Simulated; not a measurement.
`[CH3][Sn]([F])([F])[Br]` + H–F → `[CH3][Sn]([F])([F])[F]` + HBr at 298.15 K and 1 bar (ligand exchange at the Sn–Br bond).

Calculated with an electronic-structure code (gas phase, PBE0-D4/def2-TZVP geometries, no zero-point term in ΔE). CCSD(T)/CBS adds triple-zeta CCSD(T) − MP2 to the extrapolated MP2 energy (def2 sets, frozen cores). This one scheme is used for every species. Elements past krypton have def2 core potentials. For Br, Sn outer-core shells are correlated without core-valence functions, which leaves a few kJ/mol of doubt a bond. Scalar relativity is left out up to krypton.

| species | CCSD(T)/CBS energy (Eh) | H − E (kJ/mol) | S (J/(mol·K)) |
| --- | --- | --- | --- |
| `[CH3][Sn]([F])([F])[Br]` | -3026.91793 | 131.5 | 396.0 |
| H–F | -100.39570 | 33.5 | 173.6 |
| `[CH3][Sn]([F])([F])[F]` | -553.37465 | 133.4 | 367.5 |
| HBr | -2573.91920 | 24.6 | 198.6 |

H − E and S are ideal-gas, rigid-rotor, harmonic terms from PBE0-D4/def2-TZVP. 1 Eh = 2625.50 kJ/mol, R = 8.31446 J/(mol·K).

Problem. By hand: ΔE, ΔH, ΔS and ΔG.

Solution. ΔE = (-553.37465) + (-2573.91920) − (-3026.91793) − (-100.39570) = 0.01978 Eh = 51.9 kJ/mol. Δ(H − E) = 133.4 + 24.6 − 131.5 − 33.5 = -7.0, so ΔH = 44.9 kJ/mol. ΔS = 367.5 + 198.6 − 396.0 − 173.6 = -3.5 J/(mol·K). ΔG = 44.9 − 298.15 × (-3.5)/1000 = 45.9 kJ/mol.

Problem. By hand: the equilibrium constant, and the temperature at which ΔG would vanish if ΔH and ΔS stayed fixed.

Solution. log₁₀ K = −ΔG/(RT ln 10) = -8.0. ΔH and −TΔS have one sign here, so there is no such temperature.

The number of gas molecules stays the same, so ΔS is small and ΔH decides. A doubt of 5 kJ/mol in ΔE shifts log₁₀ K by 0.9 here. Modes under 60 cm⁻¹, often nearly free rotors, make the harmonic entropy too high. These are equilibria of isolated gas molecules and say nothing of rates. Largest T1 diagnostic: 0.014 (customary marks: 0.02 for closed shells, 0.045 for open ones).

ΔS is within the doubt of such terms, so its sign, and with it that verdict, could turn.

Wall times of runs on species here (2 to 8 atoms): PBE0-D4/def2-TZVP relaxation (4 runs), 0.76 to 25 s each; PBE0-D4/def2-TZVP vibrational analysis (4 runs), 1.2 s to 2.6 min each. They ran on 2 to 4 threads of AMD EPYC 7R13 or Arm Neoverse V2 (where recorded). Some hosts were shared with other jobs. The program was a development build.
